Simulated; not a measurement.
The gradient vanishes at this geometry of SiGeH4 (point group C2v).

```xyz
6

Si     0.0000     0.0000    -0.9769
Ge     0.0000     0.0000     1.4983
H      0.0000     0.0000    -2.4885
H      0.0000     0.0000     3.1376
H      1.4454     0.0000    -0.5853
H     -1.4454     0.0000    -0.5853
```
Charge 0, spin multiplicity 1.

Problem. Minimum or saddle, according to PBE/def2-TZVP, restricted as run?

Solution. Saddle of order 2, 752i, 565i cm⁻¹. Vibrational wavenumbers (cm⁻¹): 752i, 565i, 160, 175, 625, 640, 800, 1108, 1706, 2054, 2073, 2125. The lowest imaginary mode moves mainly H6, H5, H4. Stepping along it and relaxing lowers the energy by 2.67 eV: the network is kept, and the end is three-dimensional, 5 bonds (1 Ge with 2 neighbours, 1 Si with 4 neighbours) (that point against this one: sorted bond angles differing by up to 88°), and the point group is then Cs (first-order saddle, 154i cm⁻¹). Further pushes lead 0.024 eV lower still, to a minimum (three-dimensional, 5 bonds (1 Ge with 2 neighbours, 1 Si with 4 neighbours) [SiH3][GeH]; C1).
